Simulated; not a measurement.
Values are calculated unless marked as measured or tabulated.
The tennessine ion Ts11+, configuration [Rn] 5f14 6d(3/2: 3, 5/2: 3) (not the ground configuration).

Level of theory: Dirac Kohn-Sham, PBE, spin-unpolarised, spherical densities, finite nucleus; Fermi nuclear charge, rms radius 6.13 fm (estimated from 0.836 A^(1/3) + 0.57 fm) (a radial shooting solver on a logarithmic mesh with Libxc functionals).

Energy parts (eV):
| part | energy |
|---|---|
| total | -1455662.23 |
| kinetic | 2197573.57 |
| electron-nucleus | -4123893.45 |
| Hartree | 491472.68 |
| exchange-correlation | -20815.03 |

Orbitals (lengths in bohr, moments of r in powers of bohr):
| orbital | occ. | eigenvalue (eV) | <1/r> | <r> | small-component weight |
|---|---|---|---|---|---|
| 1s1/2 | 2 | -216366.8 | 209.5 | 0.008990 | 2.31e-01 |
| 2s1/2 | 2 | -45105.88 | 57.21 | 0.03680 | 5.77e-02 |
| 2p1/2 | 2 | -44198.12 | 58.86 | 0.02801 | 5.89e-02 |
| 2p3/2 | 4 | -30171.40 | 30.32 | 0.04237 | 4.27e-02 |
| 3s1/2 | 2 | -12341.62 | 19.72 | 0.09839 | 2.03e-02 |
| 3p1/2 | 2 | -11848.19 | 20.00 | 0.09028 | 2.06e-02 |
| 3p3/2 | 4 | -8429.627 | 12.43 | 0.1159 | 1.57e-02 |
| 3d3/2 | 4 | -7608.832 | 12.33 | 0.09850 | 1.56e-02 |
| 3d5/2 | 6 | -7061.000 | 11.33 | 0.1053 | 1.47e-02 |
| 4s1/2 | 2 | -3729.708 | 8.309 | 0.2113 | 8.03e-03 |
| 4p1/2 | 2 | -3476.374 | 8.305 | 0.2060 | 8.00e-03 |
| 4p3/2 | 4 | -2487.554 | 5.747 | 0.2521 | 6.14e-03 |
| 4d3/2 | 4 | -2083.972 | 5.580 | 0.2430 | 5.90e-03 |
| 4d5/2 | 6 | -1932.848 | 5.219 | 0.2548 | 5.54e-03 |
| 4f5/2 | 6 | -1405.236 | 5.012 | 0.2336 | 5.18e-03 |
| 4f7/2 | 8 | -1360.118 | 4.878 | 0.2391 | 5.03e-03 |
| 5s1/2 | 2 | -1136.813 | 3.844 | 0.4148 | 3.13e-03 |
| 5p1/2 | 2 | -1019.037 | 3.765 | 0.4188 | 3.03e-03 |
| 5p3/2 | 4 | -726.1697 | 2.777 | 0.5065 | 2.27e-03 |
| 5d3/2 | 4 | -552.0237 | 2.582 | 0.5297 | 2.02e-03 |
| 5d5/2 | 6 | -511.9299 | 2.434 | 0.5542 | 1.88e-03 |
| 6s1/2 | 2 | -361.3499 | 1.771 | 0.8166 | 1.03e-03 |
| 6p1/2 | 2 | -315.0006 | 1.677 | 0.8545 | 9.45e-04 |
| 5f5/2 | 6 | -303.0158 | 2.106 | 0.6149 | 1.46e-03 |
| 5f7/2 | 8 | -293.7294 | 2.052 | 0.6286 | 1.41e-03 |
| 6p3/2 | 4 | -242.5892 | 1.283 | 1.039 | 6.67e-04 |
| 6d3/2 | 3 | -182.7256 | 1.109 | 1.181 | 5.17e-04 |
| 6d5/2 | 3 | -174.5459 | 1.055 | 1.231 | 4.81e-04 |

The highest occupied level is 6d5/2 at -174.55 eV. The density falls to 0.001 e/bohr^3 at r = 2.54 bohr. Summed over all electrons, <r^2> = 31.52 bohr^2, which gives a Langevin (diamagnetic) susceptibility term of -25 x 10^-6 cm^3/mol. The electron density at the nucleus is 5.55e+07 e/bohr^3.

The calculation behind this took 0.28 s of wall time on one thread (processor not recorded).
